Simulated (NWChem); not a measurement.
```json
[
 {"": "A", "SMILES": "C(=C\\F)/CC=O", "formula": "C4H5FO", "geometry optimised at": "PBE-D3(BJ)/def2-SVP"},
 {"": "B", "SMILES": "BP", "formula": "BPH4", "geometry optimised at": "PBE0/def2-SVP"},
 {"": "C", "SMILES": "[AlH]([NH2])[NH2]", "formula": "AlN2H5", "geometry optimised at": "PBE0/def2-SVP"},
 {"": "D", "SMILES": "[CH3][Ga]([CH3])[F]", "formula": "C2H6FGa", "geometry optimised at": "PBE-D3(BJ)/def2-SVP"}
]
```

**Question.** Rank by dipole moment, lowest first, as NWChem gives it at B3LYP/6-31G*. Flexible species stand in one conformer each, which need not be the lowest.

**Answer.** B (0.89 D), C (1.42 D), A (1.84 D), D (2.67 D)
